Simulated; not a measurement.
A nudged elastic band was laid between two geometries of C₂H₆BClFSb (12 atoms, charge 0, multiplicity 1).

These are results of RKS B3LYP-D4/def2-SVP, not measurements.

```json
{
  "movable images": "7",
  "climbing image": "yes",
  "spring": "5.0 eV/Å²",
  "optimiser": "quadratic models (default)",
  "start path": "through a guess of the saddle point",
  "force threshold": "0.05 eV/Å",
  "iteration limit": "55",
  "end points": "relaxed"
}
```

First end point:

```xyz
12
Properties=species:S:1:pos:R:3
C -0.892 -0.727 1.243
B -0.159 -0.208 -0.036
C 1.350 -0.392 -0.360
Sb -1.360 1.052 -1.551
F 0.217 1.358 -2.681
Cl -0.951 2.820 0.058
H -0.277 -1.386 1.877
H -1.853 -1.226 1.031
H -1.150 0.167 1.843
H 1.752 0.325 -1.090
H 1.413 -1.394 -0.838
H 1.987 -0.443 0.539
```

Last end point:

```xyz
12
Properties=species:S:1:pos:R:3
C -0.684 -0.381 1.507
B 0.038 0.126 0.216
C 1.245 -0.553 -0.488
Sb -0.792 2.010 -0.827
F 0.552 1.919 -2.254
Cl -2.354 0.401 -1.752
H -0.262 -1.310 1.924
H -1.747 -0.568 1.264
H -0.696 0.389 2.300
H 2.138 -0.178 0.058
H 1.383 -0.260 -1.539
H 1.255 -1.651 -0.376
```

(1) Which bonds break or form, and what moves?

(2) Give the energies along the band, and the barrier.

(3) What is the geometry of the highest image?

(4) What are the harmonic wavenumbers there?

The band took 29 iterations and about 40 core-minutes.

Results:

(1) No bond is made or broken. The height of Sb4 over the plane of its neighbours goes from 1.24 to -1.24 Å.

(2) It converged. The highest image is number 4 of 0 to 8, 29.2 kcal/mol above the ends, which have the same energy within 2 meV. A vibrational analysis at the climbing image gives one clearly imaginary mode, 140i cm⁻¹: a first-order saddle point.

```json
{"image": "0", "path coordinate (Å)": "0.00", "energy (kcal/mol)": "0.0", "height of Sb4 over the plane of its neighbours (Å)": "1.24"}
{"image": "1", "path coordinate (Å)": "0.94", "energy (kcal/mol)": "0.4", "height of Sb4 over the plane of its neighbours (Å)": "1.23"}
{"image": "2", "path coordinate (Å)": "1.89", "energy (kcal/mol)": "1.1", "height of Sb4 over the plane of its neighbours (Å)": "1.19"}
{"image": "3", "path coordinate (Å)": "2.83", "energy (kcal/mol)": "14.0", "height of Sb4 over the plane of its neighbours (Å)": "0.89"}
{"image": "4", "path coordinate (Å)": "3.78", "energy (kcal/mol)": "29.2", "height of Sb4 over the plane of its neighbours (Å)": "-0.01"}
{"image": "5", "path coordinate (Å)": "5.62", "energy (kcal/mol)": "2.4", "height of Sb4 over the plane of its neighbours (Å)": "-1.19"}
{"image": "6", "path coordinate (Å)": "7.47", "energy (kcal/mol)": "2.1", "height of Sb4 over the plane of its neighbours (Å)": "-1.22"}
{"image": "7", "path coordinate (Å)": "9.32", "energy (kcal/mol)": "1.2", "height of Sb4 over the plane of its neighbours (Å)": "-1.20"}
{"image": "8", "path coordinate (Å)": "11.18", "energy (kcal/mol)": "0.0", "height of Sb4 over the plane of its neighbours (Å)": "-1.24"}
```

(3) 
```xyz
12
Properties=species:S:1:pos:R:3:forces:R:3
C -0.935 -0.720 0.989 -0.02 0.02 0.01
B -0.022 -0.012 -0.062 0.01 0.02 -0.02
C 1.525 -0.191 -0.200 -0.01 0.03 0.02
Sb -1.011 1.401 -1.517 0.00 -0.03 -0.02
F -0.900 -0.236 -2.720 -0.02 0.02 0.01
Cl -0.832 2.946 0.492 0.01 0.01 0.01
H -0.466 -1.598 1.461 0.01 0.00 0.01
H -1.943 -0.994 0.637 0.00 0.00 -0.01
H -1.087 0.049 1.773 0.00 -0.03 0.01
H 2.058 0.776 -0.178 0.00 -0.01 -0.01
H 1.722 -0.623 -1.200 0.01 -0.01 0.00
H 1.969 -0.854 0.559 0.00 0.00 0.00
```

(4) 140i, 35, 57, 77, 91, 145, 152, 239, 284, 323, 440, 520, 652, 784, 837, 895, 1068, 1126, 1299, 1309, 1405, 1422, 1438, 1447, 2999, 3006, 3077, 3078, 3104, 3113 cm⁻¹.

Run time: 18 min on 2 threads of Arm Neoverse V1 (shared host), peak memory 0.44 GiB.
